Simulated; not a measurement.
Species: Pa+. Configuration: [Rn] 6d2 7s1 7p1 (not the ground configuration).

All-electron calculation, scalar-relativistic Kohn-Sham, LDA (Slater exchange, Perdew-Wang correlation), spin-polarised, spherical densities, point nucleus; open shells are filled with parallel spins first (spin-orbit coupling, left out, can overturn this in heavy ions). Program: a radial shooting solver on a logarithmic mesh with Libxc functionals.

Energy parts (eV):
| part | energy |
|---|---|
| total | -739924.12 |
| kinetic | 867147.88 |
| electron-nucleus | -1869337.42 |
| Hartree | 274466.99 |
| exchange-correlation | -12201.57 |

Orbitals (lengths in bohr, moments of r in powers of bohr; <r^-3> diverges for s and p1/2; r(max) is where P^2 peaks):
orbital	occ.	eigenvalue (eV)	<r^-3>	r(max)
1s up	1	-112988.2	-	0.008280
1s down	1	-112988.2	-	0.008280
2s up	1	-21053.56	-	0.04911
2s down	1	-21053.51	-	0.04911
2p up	3	-17554.95	45350	0.04185
2p down	3	-17554.91	45350	0.04185
3s up	1	-5309.010	-	0.1390
3s down	1	-5308.978	-	0.1390
3p up	3	-4335.703	10950	0.1415
3p down	3	-4335.671	10950	0.1415
3d up	5	-3478.453	1229	0.1155
3d down	5	-3478.413	1229	0.1155
4s up	1	-1355.760	-	0.3096
4s down	1	-1355.708	-	0.3096
4p up	3	-1037.763	2863	0.3306
4p down	3	-1037.710	2863	0.3306
4d up	5	-713.6319	292.0	0.3338
4d down	5	-713.5718	292.0	0.3338
4f up	7	-368.1183	64.79	0.2904
4f down	7	-368.0560	64.80	0.2904
5s up	1	-313.3819	-	0.6453
5s down	1	-313.2372	-	0.6453
5p up	3	-215.2724	673.4	0.7171
5p down	3	-215.1224	673.5	0.7171
5d up	5	-110.9683	55.84	0.8132
5d down	5	-110.7879	55.90	0.8132
6s up	1	-60.6491	-	1.363
6s down	1	-60.0498	-	1.360
6p up	3	-35.7559	120.7	1.610
6p down	3	-34.8123	124.0	1.602
6d up	2	-12.4309	5.922	2.209
6d down	0	-10.8765	6.243	2.171
7s up	1	-12.3372	-	3.141
7s down	0	-10.6130	-	3.139
7p up	1	-7.3695	17.50	4.010
7p down	0	-6.0045	14.47	4.145

The highest occupied level is 7p up at -7.369 eV. The configuration is held as typed, so some empty levels lie below it. The density falls to 0.001 e/bohr^3 at r = 5.23 bohr. Summed over all electrons, <r^2> = 96.24 bohr^2, which gives a Langevin (diamagnetic) susceptibility term of -76.2 x 10^-6 cm^3/mol. Spin moment in Bohr magnetons: 4.

The run behind this took 0.35 s (wall time) on one thread (processor not recorded).
